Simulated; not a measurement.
Reactions of `[F][Ga]([SH])[SH]`.

Gas-phase electronic energies from the program, PBE0-D4/def2-TZVP geometries. CBS: MP2 limit from def2 TZ/QZ plus the TZ coupled-cluster correction, frozen cores. This one scheme is used for every species. DFT in def2-TZVPP. def2 core potentials past Kr. For Br, Ga, Sb outer-core shells are correlated without core-valence functions, which leaves a few kJ/mol of doubt a bond. Scalar relativity is left out up to krypton. One conformer a species, not always the lowest.

```tsv
reaction	CCSD(T)/CBS(def2) (kcal/mol)
`[F][Ga]([SH])[SH]` + `FC[SiH2]S` → `[SH][Ga]([SH])[SH]` + `FC[SiH2]F`	?
`[F][Ga]([SH])[SH]` + H₂ → `[F][GaH][SH]` + H₂S	?
`[F][Ga]([SH])[SH]` + `COB(F)Br` → `[SH][Ga]([SH])[Br]` + `COB(F)F`	-27.2
`[F][Ga]([SH])[SH]` + `C[O][SbH][SiH3]` → `C[O][Ga]([SH])[SH]` + `[F][SbH][SiH3]`	-0.3
`[F][Ga]([SH])[SH]` + `O[SiH2][GaH][OH]` → `[OH][Ga]([SH])[SH]` + `[OH][GaH][SiH2]F`	-2.1
`[F][Ga]([SH])[SH]` + `N[Si]F` → `[NH2][Ga]([F])[SH]` + `F[Si]S`	15.8
`[F][Ga]([SH])[SH]` + CH₃OH → `C[O][Ga]([F])[SH]` + H₂S	8.7
```

(1) Fill in the missing values. (An estimate is asked.)

Largest T1 diagnostic: 0.015, for `F[Si]S`.

## Answers

(1) The calculation gave: `[F][Ga]([SH])[SH]` + `FC[SiH2]S` → `[SH][Ga]([SH])[SH]` + `FC[SiH2]F`: -18.9 kcal/mol; `[F][Ga]([SH])[SH]` + H₂ → `[F][GaH][SH]` + H₂S: +16.0 kcal/mol.

Wall times of runs on species here (2 to 11 atoms): PBE0-D4/def2-TZVPP single point (21 runs), 0.05 to 7 s each on 2 to 4 threads; PBE0-D4/def2-TZVP vibrational analysis (18 runs), 0.15 s to 2.8 min each on 2 to 4 threads, plus one NVIDIA H100 GPU for 2 of the runs. They ran on various AMD EPYC and Arm Neoverse processors (where recorded). Some hosts and some GPUs were shared with other jobs. The program was a development build.
